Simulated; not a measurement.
Species: Fr I. Configuration: [Rn] 7s1. Method: Dirac Kohn-Sham, PBEsol, spin-unpolarised, spherical densities, point nucleus; computed with a radial shooting solver on a logarithmic mesh with Libxc functionals.

Normalised radial functions P(r) = r R(r) (large component), r in bohr:

r,5d5/2,6p1/2,7p3/2
0.00136,0.0000,0.0088,0.0003
0.002288,0.0001,0.0150,0.0008
0.003817,0.0005,0.0260,0.0019
0.006421,0.0020,0.0462,0.0046
0.01071,0.0079,0.0790,0.0101
0.01802,0.0296,0.1211,0.0190
0.03007,0.0947,0.1363,0.0269
0.05058,0.2443,0.0447,0.0178
0.0844,0.4088,-0.1496,-0.0195
0.142,0.2208,-0.1192,-0.0327
0.2369,-0.4470,0.2417,0.0357
0.3984,-0.3687,0.0013,0.0221
0.6648,0.7928,-0.4091,-0.0806
1.118,1.0199,0.3354,0.0331
1.866,0.3435,0.8089,0.1438
3.139,0.0306,0.3765,-0.0370
5.237,0.0005,0.0524,-0.3062
8.809,0.0000,0.0014,-0.3456
14.7,0.0000,0.0000,-0.1488
24.72,0.0000,0.0000,-0.0204

5d5/2: eigenvalue -55.229 eV, 2 radial nodes at r = 0.171, 0.476 bohr, <r> = 1.05 bohr, 90 % of the charge inside 1.55 bohr. 6p1/2: eigenvalue -15.613 eV, 4 radial nodes at r = 0.0574, 0.169, 0.399, 0.937 bohr, <r> = 2.05 bohr, 90 % of the charge inside 3.00 bohr. 7p3/2 (empty): eigenvalue -0.530 eV, 5 radial nodes at r = 0.0667, 0.188, 0.439, 1.02, 2.93 bohr, <r> = 8.78 bohr, 90 % of the charge inside 13.2 bohr.

Time and hardware: the calculation behind this needed 0.29 s on one thread (processor not recorded).
